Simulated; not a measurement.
`O=C[Si](F)(F)[SiH3]` + NH₃ → `N[Si](F)(F)[SiH3]` + `C=O`  (ligand exchange at the Si–C bond)

Computed with an electronic-structure code on PBE0-D4/def2-TZVP structures; ΔE is electronic, products minus reactants. CBS: MP2 limit from def2 TZ/QZ plus the TZ coupled-cluster correction, frozen cores. This one scheme is used for every species. DFT in def2-TZVPP. Each species was taken in one conformer, which may not be the lowest.

```json
{"level": "PBE-D4", "ΔE (kJ/mol)": "-82.7"}
{"level": "HF/CBS(def2)", "ΔE (kJ/mol)": "-107.2"}
```

Task: What does CCSD(T)/CBS give? (Estimate.)

Result: Computed: -93.0 kJ/mol. The listed levels differ from it by 10.3, -14.2 kJ/mol.

Largest T1 diagnostic among the species: 0.015.

In def2-TZVPP, CCSD(T) changes the Hartree–Fock value by +13.3 kJ/mol (the triples alone add +2.5 kJ/mol) and MP2 changes it by +9.5 kJ/mol. From PBE to PBE0 (25 % exact exchange), in def2-TZVPP and without D4, ΔE moves by −7.7 kJ/mol.

CCSD(T)/CBS has its own doubt, a few kJ/mol and more with outer-core shells, so smaller differences from it don't rank the levels.

Wall-clock times of runs on species here (4 to 10 atoms): PBE0-D4/def2-TZVPP single point (4 runs), 0.35 to 4.1 s each; CCSD(T)/def2-TZVPP single point (4 runs), 1 s to 4.7 min each. They ran on 2 to 4 threads of AMD EPYC 7R13 or Arm Neoverse V1 (where recorded). Some hosts were shared, and the program was a development build.
